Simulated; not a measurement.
The numbers below are computed, except where a source is named.
The meitnerium ion Mt4+, configuration [Rn] 5f14 6d5. Code: a radial shooting solver on a logarithmic mesh with Libxc functionals. Model: Dirac Kohn-Sham, PBE, spin-unpolarised, spherical densities, point nucleus; open shells are shared between the two j in proportion to 2j + 1.

Spin-orbit splittings of the eigenvalues, e(l+1/2) - e(l-1/2), with zeta = 2 splitting/(2l+1) and mean radii in bohr:

shell  occ.  splitting (eV)  zeta (eV)  <r> j=l-1/2  <r> j=l+1/2
2p        6            9337       6225      0.03314      0.04605
3p        6            2245       1496       0.1037       0.1268
3d       10           394.6      157.8       0.1082       0.1145
4p        6           632.3      421.5       0.2362       0.2786
4d       10           104.5      41.79       0.2704       0.2818
4f       14           30.37      8.677       0.2616       0.2669
5p        6           176.6      117.7       0.4882       0.5731
5d       10           25.23      10.09       0.6109       0.6372
5f       14           4.927      1.408       0.7659       0.7849
6p        6           34.32      22.88        1.074        1.304
6d        5           2.946      1.179        1.657        1.743

Run time: the run behind this needed 0.23 s of wall time on one thread (processor not recorded).
